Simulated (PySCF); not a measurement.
## Highest orbital energy against ionisation energy along group 16

Calculated with PySCF 2.14, no spin-orbit coupling. Each cell gives −ε(HOMO) / ΔSCF in eV; NIST values include spin-orbit coupling, (s) semi-empirical, (t) theoretical.

| species | UHF | LDA | PBE | PBE0 | r2SCAN | NIST (lowest levels) |
| --- | --- | --- | --- | --- | --- | --- |
| O⁺ (aug-cc-pwCVTZ, non-relativistic) | 36.191 / 34.556 | 26.438 / 35.570 | 26.370 / 35.269 | 28.974 / 35.300 | 27.284 / 35.464 | 35.121 |
| S⁺ (aug-cc-pwCVTZ, non-relativistic) | 23.465 / 22.718 | 17.891 / 23.400 | 17.931 / 23.321 | 19.497 / 23.387 | 18.468 / 23.519 | 23.338 |
| Se⁺ (aug-cc-pwCVTZ-PP with ECP10MDF, ECP) | 21.426 / 20.833 | 16.385 / 21.388 | 16.362 / 21.236 | 17.812 / 21.343 | 16.897 / 21.547 | 21.196 ± 0.01 |
| Te⁺ (aug-cc-pwCVTZ-PP with ECP28MDF, ECP) | 18.835 / 18.345 | 14.594 / 18.925 | 14.538 / 18.750 | 15.800 / 18.852 | 14.998 / 19.008 | 18.6 ± 0.4 |
| Po⁺ (aug-cc-pwCVTZ-PP with ECP60MDF, ECP) | 17.906 / 17.457 | 13.899 / 18.027 | 13.808 / 17.824 | 15.013 / 17.926 | 14.258 / 18.061 | 19.3 ± 1.7 (s) |

Problem. How far is −ε(HOMO) from ΔSCF on average for each method, and why?

Solution. UHF 0.78 eV; LDA -5.62 eV; PBE -5.48 eV; PBE0 -3.94 eV; r2SCAN -5.14 eV. Hartree-Fock orbital energies lack relaxation and so exceed the ΔSCF value; semilocal functionals have convex E(N) from self-interaction, so their HOMO lies far too high; exact exchange moves hybrids part of the way back.
